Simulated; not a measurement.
The same ligand exchange along the group B, Al, Ga.

Gas-phase electronic energies from the program, PBE0-D4/def2-TZVP geometries. CCSD(T)/CBS is the MP2 limit (def2-TZVPP, def2-QZVPP) plus CCSD(T) − MP2 in def2-TZVPP, frozen cores. This one scheme is used for every species. DFT in def2-TZVPP. B3LYP here is the variant with VWN-RPA as its local correlation; programs differ in this. For Br, Ga outer-core shells are correlated without core-valence functions, which leaves a few kJ/mol of doubt a bond. Scalar relativity is left out up to krypton. Each species was taken in one conformer, which may not be the lowest.

| reaction | r2SCAN-D4 (kcal/mol) | PBE-D4 (kcal/mol) | B3LYP-D4 (kcal/mol) | B2PLYP (kcal/mol) |
| --- | --- | --- | --- | --- |
| `COB(F)S` + HBr → `COB(S)Br` + H–F | 15.3 | 13.1 | 15.8 | 16.1 |
| `C[O][Al]([F])[SH]` + HBr → `C[O][Al]([SH])[Br]` + H–F | 4.8 | 3.6 | 5.5 | 6.0 |
| `C[O][Ga]([F])[SH]` + HBr → `C[O][Ga]([SH])[Br]` + H–F | -10.5 | -11.4 | -10.8 | -9.9 |

Q: Give the CCSD(T)/CBS values in the same order. (Estimate.)

A: The calculation gave: 12.6, 3.5, -12.7 kcal/mol.

Largest T1 diagnostic: 0.014, for `C[O][Ga]([F])[SH]`.

Wall times of runs on species here (2 to 9 atoms): PBE-D4/def2-TZVPP single point (8 runs), 0.2 to 4.4 s each on 2 to 4 threads; PBE0-D4/def2-TZVP vibrational analysis (6 runs), 1.2 s to 3 min each on 2 to 4 threads, plus one NVIDIA H100 GPU for 2 of the runs. The processor was AMD EPYC 7R13 (where recorded). Some hosts and some GPUs were shared, and the program was a development build.
